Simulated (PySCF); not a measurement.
**Field gradients at the hydrogen positions**

C4H6N2O.
Geometry (GFN2-xTB, Å), atoms numbered from 1 in this order:
```
atom  x, y, z in Å
N1     2.3406    1.9302    0.3154
C2     1.9068    0.8728    0.2924
C3     1.3141   -0.4387    0.2376
C4     0.0914   -0.4390   -0.6985
N5    -0.9421    0.4546   -0.2323
C6    -2.0484   -0.0038    0.3873
O7    -2.3084   -1.1662    0.5644
H8     1.0077   -0.7307    1.2457
H9     2.0590   -1.1511   -0.1244
H10    0.3942   -0.1504   -1.7093
H11   -0.3453   -1.4405   -0.7189
H12   -0.7615    1.4446   -0.2848
H13   -2.7124    0.8187    0.7079
```

Level: B3LYP/pcJ-1 (PySCF, non-relativistic); Q(2H) = 0.00286 b; rigid geometry, the same for H and D, with no vibrational averaging.

Question: Rank these positions by the coupling χzz of a deuteron there, largest first.
A. H13 (formyl hydrogen)
B. H9 (methylene hydrogen)
C. H10 (methylene hydrogen)
D. H12 (amide N–H hydrogen)
E. H11 (methylene hydrogen)

Answer: D (262 kHz), B (193 kHz), C (189 kHz), E (184 kHz), A (179 kHz).

Q: Give the electric field gradient Vzz (the principal value of largest size), its asymmetry and the 2H coupling at each hydrogen.

A: 
| atom | bonded to | bond length (Å) | Vzz (au) | η | χzz (kHz) |
| --- | --- | --- | --- | --- | --- |
| H8 | C3 | 1.093 | 0.2833 | 0.04 | 190 |
| H9 | C3 | 1.092 | 0.2876 | 0.04 | 193 |
| H10 | C4 | 1.094 | 0.2812 | 0.05 | 189 |
| H11 | C4 | 1.093 | 0.2745 | 0.06 | 184 |
| H12 | N5 | 1.008 | 0.3895 | 0.21 | 262 |
| H13 | C6 | 1.105 | 0.2665 | 0.07 | 179 |

Q: Average by the element that carries the hydrogen.

A: on C: 187 kHz over 5 positions, mean bond length 1.095 Å; on N: 262 kHz over 1 position, mean bond length 1.008 Å.

Q: A static deuteron (I = 1) shows a doublet split by (3/2)χ, (3/4)χ(1 + η) and (3/4)χ(1 − η) with the field along z, y and x of the gradient. What are these for H13?

A: With |χ| = 179.1 kHz and η = 0.068: 269, 143 and 125 kHz, to first order and without motion.

One conformer (not necessarily the lowest) at the GFN2-xTB geometry, without solvent, vibrations or thermal averaging. GFN2-xTB bond lengths can be off by several hundredths of an ångström, more for odd bonds, and the gradients follow them. The small basis limits the accuracy of the gradients.

Time and hardware: the B3LYP/pcJ-1 indirect spin-spin coupling run behind this (13 atoms in its input) took 75 s of wall time on one thread (processor not recorded).
